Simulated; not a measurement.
Results of a calculation; reference values are marked as such.
The vanadium ion V2+, configuration [Ne] 3p6 3d3 4f2 (not the ground configuration). Code: a radial shooting solver on a logarithmic mesh with Libxc functionals. Model: non-relativistic Kohn-Sham, TPSS, spin-polarised, spherical densities, point nucleus; open shells are filled with parallel spins first; meta-GGA in the generalised Kohn-Sham scheme.

Unscreened Slater integrals over Kohn-Sham orbitals (eV). They are taken over the spin-up orbitals. Empty in this configuration: 3s.

integral,value
"F0(4f,4f)",5.2265
"F2(4f,4f)",2.8683
"F4(4f,4f)",1.9051
"F6(4f,4f)",1.4066
"F0(4f,3d)",6.5929
"F2(4f,3d)",0.78393
"F4(4f,3d)",0.25752
"G1(4f,3d)",0.30303
"G3(4f,3d)",0.17280
"G5(4f,3d)",0.11808
"F0(4f,3p)",6.6020
"F2(4f,3p)",0.66290
"G2(4f,3p)",0.13167
"G4(4f,3p)",0.085036
"F0(4f,2p)",6.6123
"F2(4f,2p)",0.062639
"G2(4f,2p)",0.00082095
"G4(4f,2p)",0.00052460
"F0(4f,3s)",6.6044
"G3(4f,3s)",0.082567
"F0(3d,3d)",23.520
"F2(3d,3d)",11.384
"F4(3d,3d)",7.1900
"F0(3d,3p)",24.372
"F2(3d,3p)",11.908
"G1(3d,3p)",14.669
"G3(3d,3p)",9.0501
"F0(3d,2p)",31.782
"F2(3d,2p)",6.2444
"G1(3d,2p)",4.5864
"G3(3d,2p)",2.6012
"F0(3d,3s)",24.840
"G2(3d,3s)",11.308
"F0(3p,3p)",25.468
"F2(3p,3p)",12.904
"F0(3p,2p)",34.386
"F2(3p,2p)",6.9057
"G0(3p,2p)",2.7211
"G2(3p,2p)",2.8364
"F0(3p,3s)",25.957
"G1(3p,3s)",17.331
"F0(2p,2p)",90.493
"F2(2p,2p)",42.538
"F0(2p,3s)",35.094
"G1(2p,3s)",2.9200
"F0(3s,3s)",26.491

Derived for the open shells (J is the average intra-shell exchange parameter used in DFT+U). 3d: Racah B = F2/49 - 5 F4/441 = 0.1508 eV, C = 35 F4/441 = 0.5706 eV, C/B = 3.78, F4/F2 = 0.632, J = (F2 + F4)/14 = 1.327 eV. 4f: F4/F2 = 0.664, F6/F2 = 0.490, J = (286 F2 + 195 F4 + 250 F6)/6435 = 0.2399 eV.

The calculation behind this needed 0.19 s on one thread (processor not recorded).
